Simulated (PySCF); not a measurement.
C₃H₁₂GaN, charge -1, doublet, at the geometry of the source list (a state made from the parent by changing its charge; the spin is typed, not shown lowest) (a gas-phase anion, which may not be bound at this level); DF-B3LYP/6-31G** (PySCF).

Input for PySCF:
```python
from pyscf import gto, scf, dft

mol = gto.Mole()
mol.atom = '''
    Ga   -0.28290000    0.13530000    0.23250000
    C     0.05570000    2.12290000   -0.08770000
    H     0.91000000    2.30420000   -0.74560000
    H     0.25980000    2.65030000    0.84830000
    H    -0.80720000    2.61490000   -0.54500000
    C     0.40490000   -0.70470000    1.96040000
    H     0.92140000    0.02460000    2.59360000
    H     1.10090000   -1.53050000    1.78490000
    H    -0.41880000   -1.11050000    2.55620000
    C    -1.85070000   -0.75650000   -0.72350000
    H    -2.60780000   -0.02440000   -1.01830000
    H    -2.35230000   -1.48810000   -0.08350000
    H    -1.54990000   -1.28340000   -1.63300000
    N     1.36130000   -0.64680000   -1.12510000
    H     1.46940000   -1.65140000   -1.01160000
    H     2.24800000   -0.20080000   -0.90400000
    H     1.13830000   -0.45510000   -2.09850000
'''
mol.basis = '6-31g**'
mol.charge = -1
mol.spin = 1
mol.verbose = 4
mol.build()

mf = dft.ROKS(mol)
mf.xc = 'b3lyp'
mf = mf.density_fit(auxbasis='def2-universal-jkfit')
mf.kernel()
mf.analyze()
```

Output, abridged:

```
PySCF version 2.14.0

[INPUT] verbose = 4
[INPUT] num. atoms = 17
[INPUT] num. electrons = 69
[INPUT] charge = -1
[INPUT] spin (= nelec alpha-beta = 2S) = 1
[INPUT] symmetry False subgroup None
[INPUT] Mole.unit = angstrom
[INPUT] Symbol           X                Y                Z      unit          X                Y                Z       unit  Magmom
[...]
nuclear repulsion = 384.756239499578
number of shells = 72
number of NR pGTOs = 287
number of NR cGTOs = 148
basis = 6-31g**
ecp = {}

******** <class 'pyscf.df.df_jk.DFROKS'> ********
method = DFROKS
initial guess = minao
damping factor = 0
level_shift factor = 0
DIIS = <class 'pyscf.scf.diis.CDIIS'>
diis_start_cycle = 1
diis_space = 8
diis_damp = 0
SCF conv_tol = 1e-09
SCF conv_tol_grad = None
SCF max_cycles = 50
direct_scf = False
num. doubly occ = 34  num. singly occ = 1
XC library pyscf.dft.libxc version 7.1.2
    S. Lehtola, C. Steigemann, M. J. T. Oliveira, and M. A. L. Marques,  SoftwareX 7, 1–5 (2018)
XC functionals = b3lyp
    P. J. Stephens, F. J. Devlin, C. F. Chabalowski, and M. J. Frisch,  J. Phys. Chem. 98, 11623 (1994)
radial grids:
    Treutler-Ahlrichs [JCP 102, 346 (1995); DOI:10.1063/1.469408] (M4) radial grids

becke partition: Becke, JCP 88, 2547 (1988); DOI:10.1063/1.454033
pruning grids: <function nwchem_prune>
grids dens level: 3
symmetrized grids: False
atomic radii adjust function: <function treutler_atomic_radii_adjust>
small_rho_cutoff = 0
Set gradient conv threshold to 3.16228e-05
tot grids = 194856
******** <class 'pyscf.df.df.DF'> ********
auxbasis = def2-universal-jkfit
init E= -2100.20122611616
[...]
cycle= 1 E= -2100.62167323125  delta_E= -0.42  |g|= 0.946  |ddm|= 3.44
[...]
cycle= 2 E= -2100.44439006635  delta_E= 0.177  |g|= 1.26  |ddm|= 5.04

WARN: HOMO 0.191558241906061 >= LUMO 0.18592092301272

cycle= 3 E= -2100.85679191138  delta_E= -0.412  |g|= 0.16  |ddm|= 4.76
[...]
cycle= 4 E= -2100.86023474847  delta_E= -0.00344  |g|= 0.181  |ddm|= 3.88

WARN: HOMO 0.182303832226288 >= LUMO 0.176772504112445

cycle= 5 E= -2100.84134278618  delta_E= 0.0189  |g|= 0.168  |ddm|= 4.64
[...]
cycle= 6 E= -2100.86931155268  delta_E= -0.028  |g|= 0.111  |ddm|= 4.62
[...]
cycle= 7 E= -2100.871752412  delta_E= -0.00244  |g|= 0.0928  |ddm|= 0.299
[...]
cycle= 8 E= -2100.87615851443  delta_E= -0.00441  |g|= 0.0431  |ddm|= 0.664
[...]
cycle= 9 E= -2100.87760311204  delta_E= -0.00144  |g|= 0.0157  |ddm|= 0.848
[...]
cycle= 10 E= -2100.87740031738  delta_E= 0.000203  |g|= 0.0239  |ddm|= 0.296
[...]
cycle= 11 E= -2100.8774648005  delta_E= -6.45e-05  |g|= 0.0211  |ddm|= 0.0108
[...]
cycle= 12 E= -2100.87767466494  delta_E= -0.00021  |g|= 0.00911  |ddm|= 0.102
[...]
cycle= 13 E= -2100.87772229584  delta_E= -4.76e-05  |g|= 0.00216  |ddm|= 0.0763
[...]
cycle= 14 E= -2100.87772546973  delta_E= -3.17e-06  |g|= 0.000185  |ddm|= 0.0299
[...]
cycle= 15 E= -2100.87772548096  delta_E= -1.12e-08  |g|= 9.56e-05  |ddm|= 0.00218
[...]
cycle= 16 E= -2100.87772548497  delta_E= -4.01e-09  |g|= 3.47e-05  |ddm|= 0.000466
[...]
cycle= 17 E= -2100.87772548551  delta_E= -5.35e-10  |g|= 1.02e-05  |ddm|= 0.000259
[...]
Extra cycle  E= -2100.87772548525  delta_E= 2.56e-10  |g|= 2.32e-05  |ddm|= 0.000335
converged SCF energy = -2100.87772548525
**** SCF Summaries ****
Total Energy =                       -2100.877725485251631
Nuclear Repulsion Energy =             384.756239499577930
One-electron Energy =                -3699.077942246195107
Two-electron Energy =                 1213.443977261365490
Two-electron Coulomb Energy =         1316.436196626120818
DFT Exchange-Correlation Energy =     -102.992219364755272
HOMO-LUMO gap [eV] =                     0.487257501847612
**** MO energy ****
                Roothaan           | alpha              | beta
[...]
 ** Mulliken pop on meta-lowdin orthogonal AOs  **
 ** Mulliken pop  **
 ** Mulliken atomic charges  **
charge of    0Ga =      0.00604
charge of    1C =     -0.51459
charge of    2H =      0.08220
charge of    3H =      0.07316
charge of    4H =      0.07237
charge of    5C =     -0.51428
charge of    6H =      0.07211
charge of    7H =      0.08090
charge of    8H =      0.07303
charge of    9C =     -0.51507
charge of   10H =      0.07309
charge of   11H =      0.07224
charge of   12H =      0.08217
charge of   13N =     -0.55117
charge of   14H =      0.13669
charge of   15H =      0.13537
charge of   16H =      0.13575

WARN: System has nonzero charge -1; the dipole moment is origin-dependent.
Location of origin: [0. 0. 0.]

Dipole moment(X, Y, Z, Debye):  1.08928, -0.56365, -0.92288
```
